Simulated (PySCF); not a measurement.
Orbital gap (eV) of eight silicon and germanium compounds: PBE beside B3LYP, computed with PySCF for isolated molecules in the bases named; differences from unrounded values. The eight are the first of their class met in an unordered collection, after screening for sound electronic states; none was chosen by its value. Each molecule has one DFT geometry for both levels.

```json
[
 {"molecule": "C4H8Si2, SMILES [SiH3]C1=CC=C[SiH2]1", "basis": "def2-TZVP", "B3LYP": "4.64", "PBE": "3.18", "difference": "-1.46"},
 {"molecule": "C4H10OSi, SMILES CC1([SiH2]O)CC1", "basis": "def2-TZVP", "B3LYP": "7.68", "PBE": "6.01", "difference": "-1.67"},
 {"molecule": "CH5FOSi2, SMILES [Si@H]1(F)CO[SiH2]1", "basis": "def2-TZVP", "B3LYP": "6.70", "PBE": "4.96", "difference": "-1.74"},
 {"molecule": "CH3ClF2OSi, SMILES OC[Si](F)(F)Cl", "basis": "def2-TZVP", "B3LYP": "8.07", "PBE": "6.02", "difference": "-2.06"},
 {"molecule": "CH3Cl2NSi2, SMILES Cl[Si]1(Cl)N=C[SiH2]1", "basis": "def2-TZVP", "B3LYP": "5.20", "PBE": "3.21", "difference": "-2.00"},
 {"molecule": "Si(F)(H)(SiH3)2 (FH7Si3), SMILES F[SiH]([SiH3])[SiH3]", "basis": "def2-TZVP", "B3LYP": "6.56", "PBE": "4.94", "difference": "-1.62"},
 {"molecule": "CH6OSi2, SMILES [SiH3][Si]OC (connectivity only; charge and spin as stated), neutral, multiplicity 1", "basis": "def2-TZVP", "B3LYP": "3.27", "PBE": "1.82", "difference": "-1.45"},
 {"molecule": "BrFH₄N₂Si, SMILES N[Si](N)(F)Br", "basis": "def2-TZVP", "B3LYP": "7.79", "PBE": "6.11", "difference": "-1.68"}
]
```

PBE lies below B3LYP in 8 and above it in 0 of the eight; the mean signed difference is -1.71 and the largest -2.06 eV.
